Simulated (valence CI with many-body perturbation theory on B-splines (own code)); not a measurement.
# Mc32+: magnetic and hyperfine properties of the levels

Computed by valence CI with perturbative core correlation (CI+MBPT): five valence electrons over a frozen Dirac-Fock core [Xe] 4f14 5d10, radial functions for each j: 7 s, 7 p, 7 d, 7 f, 4 g, 2 h, with the one-electron correlation potential Σ1 (screened to all orders), the two-electron term Σ2, the three-electron term Σ3, Breit, model QED; selected single and double excitations, second order for the rest, scaled by the run's own slope (own B-spline code, finite nucleus).

The last digits are not significant, and no measured levels were compared; by estimate large intervals hold to a few tenths of a per cent, small ones and those within an open d or f shell to about a per cent. Among the levels kept, up to 990 cm⁻¹ of a level comes from second order outside the variational space, and about a tenth of that is noise between levels of different J, which matters for small intervals. The start configuration was taken from a lighter ion of the sequence.

A/g_I is the dipole constant over the nuclear g factor μ/I (μ in nuclear magnetons, uniformly magnetised nucleus), B/Q the quadrupole constant per barn. Both hold the static response of the core; the bare values leave it out. Large factors of s and p1/2 electrons are usually good to 5 to 10 %; those of open d and f shells near neutrality can be off by tens of per cent, and small factors of p3/2, d and f electrons come from cancelling terms and can be off by a factor of two or in sign, in half-filled shells by more. B is blank for J = 1/2, where it vanishes, and for nearly pure S terms. Energies count from the lowest level.

Levels are named by their leading jj configuration (3d3/2^4 stands for four electrons in 3d with j = 3/2), which in mixed levels can hold well under half, so a name can repeat and another be missing. Letters in brackets count levels of one name in rising energy.

```tsv
Level	E (cm⁻¹)	g	A/g_I (MHz)	A/g_I bare	B/Q (MHz/b)	B/Q bare
(5f5/2^5) J=5/2	0.0	0.744	8570	7000	-8790	-6680
(5f5/2^4 5f7/2) J=7/2 [a]	64673	0.971	4700	4930	-7240	-5570
(5f5/2^4 5f7/2) J=5/2 [a]	70043	0.917	5570	5770	-5420	-3820
(5f5/2^4 5f7/2) J=3/2 [a]	73482	0.847	6580	6750	-2780	-1800
(5f5/2^4 6s) J=7/2	73726	0.605	-273000	-261000	-5980	-4540
(5f5/2^4 5f7/2) J=1/2	80928	-0.096	22600	14900		
(5f5/2^4 5f7/2) J=15/2	87419	0.992	4250	5190	2770	1240
(5f5/2^4 5f7/2) J=9/2 [a]	87497	1.008	4000	4930	-3540	-2890
(5f5/2^4 6s) J=9/2	88114	0.940	258000	247000	-6720	-5150
(5f5/2^4 5f7/2) J=11/2 [a]	93600	1.005	4010	5050	-512	-731
(5f5/2^4 5f7/2) J=13/2	96937	0.996	4170	5150	-227	-723
(5f5/2^4 6s) J=3/2	99894	0.582	-481000	-458000	4230	3310
(5f5/2^4 5f7/2) J=7/2 [b]	100240	1.085	2720	4400	529	262
(5f5/2^4 6s) J=5/2	105220	1.145	484000	464000	5600	4370
(5f5/2^4 5f7/2) J=9/2 [b]	110690	1.092	2560	4460	6380	4460
(5f5/2^4 5f7/2) J=5/2 [b]	117050	1.266	-159	3220	1380	741
(5f5/2^4 5f7/2) J=11/2 [b]	122670	1.114	2280	4550	12000	8320
(5f5/2^4 5f7/2) J=3/2 [b]	126050	1.525	-5010	92.1	5130	3520
(5f5/2^3 5f7/2^2) J=9/2 [a]	145000	1.023	3840	4290	-5620	-4240
(5f5/2^3 5f7/2 6s) J=11/2 [a]	146740	1.043	157000	150000	-3740	-3030
(5f5/2^3 5f7/2 6s) J=9/2 [a]	147450	0.920	-93700	-88500	-4340	-3380
(5f5/2^3 5f7/2^2) J=5/2 [a]	147710	0.913	5580	5860	-6180	-4450
(5f5/2^4 6s) J=1/2	149630	2.427	2380000	2280000		
(5f5/2^3 5f7/2^2) J=3/2 [a]	153220	0.752	8180	6800	225	21.7
(5f5/2^3 5f7/2^2) J=11/2 [a]	154010	1.043	3430	4400	-4030	-3130
(5f5/2^3 5f7/2^2) J=15/2 [a]	154070	1.064	3040	4570	-1020	-1390
(5f5/2^3 5f7/2^2) J=7/2 [a]	154890	1.042	3570	4050	132	107
(5f5/2^3 5f7/2 6s) J=1/2 [a]	155290	-0.376	-821000	-785000		
(5f5/2^3 5f7/2^2) J=1/2 [a]	155970	0.225	16900	14400		
(5f5/2^3 5f7/2 6s) J=7/2 [a]	157500	0.926	-136000	-129000	-6260	-4680
(5f5/2^3 5f7/2^2) J=13/2 [a]	157630	1.054	3230	4520	-2860	-2440
(5f5/2^3 5f7/2 6s) J=3/2 [a]	161580	0.769	37600	35800	-4000	-2840
(5f5/2^3 5f7/2^2) J=17/2 [a]	162060	1.020	3810	4770	6030	4020
(5f5/2^4 5f7/2) J=7/2 [c]	163440	1.252	-146	3280	10600	7340
(5f5/2^3 5f7/2 6s) J=5/2 [a]	164650	0.896	-63600	-59700	-5000	-3540
(5f5/2^3 5f7/2 6s) J=13/2 [a]	165030	1.026	54100	52900	2260	1320
(5f5/2^3 5f7/2^2) J=5/2 [b]	165460	1.149	1870	3240	872	726
(5f5/2^3 5f7/2^2) J=7/2 [b]	167130	1.035	3460	5020	235	96.1
(5f5/2^3 5f7/2^2) J=9/2 [b]	168570	1.089	2690	4030	5320	3640
(5f5/2^3 5f7/2 6s) J=9/2 [b]	168990	1.010	166000	160000	-6680	-4950
```

Timing: the calculation behind this took 21 min of wall time on one thread of Intel Xeon at 2.3 GHz. The host was shared with other jobs.
